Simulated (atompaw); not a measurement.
# Building the PAW (atompaw) potential for K (PBE, non-relativistic).

atompaw 4.2.0.5 input, output lines left out:

```
K 19
GGA-PBE loggrid 1500 logderivrange -5 5 251
4 4 0 0 0 0
4 0 1
4 1 0
0 0 0
c
c
v
v
c
v
v
2
3.00 2.20 2.60 2.30
n
n
y
0.1
y
1.5
n
custom rrkj gramschmidtortho besselshape
bessel
1.55
2.30
1.75
3.00
3.00
2.40
```

All-electron outer shells of the reference configuration (PBE, non-relativistic, ld1.x):

```
shell  level (eV)  outermost node (bohr)  outermost maximum (bohr)
   2p     -279.93                      –                      0.26
   3s      -35.04                   0.48                      1.08
   3p      -18.85                   0.45                      1.15
   4s       -2.31                   1.59                      4.18
   4p       -0.81                   1.88                      5.71
```

Task: Does the generator finish with these settings?

Result: No. atompaw 4.2.0.5 stopped with "atompaw: The overlap operator has at least one negative eigenvalue!": the overlap operator built from these waves and projectors is not positive definite.

Run time: the atompaw run behind this lasted 0.28 s of wall time on one thread (processor not recorded).
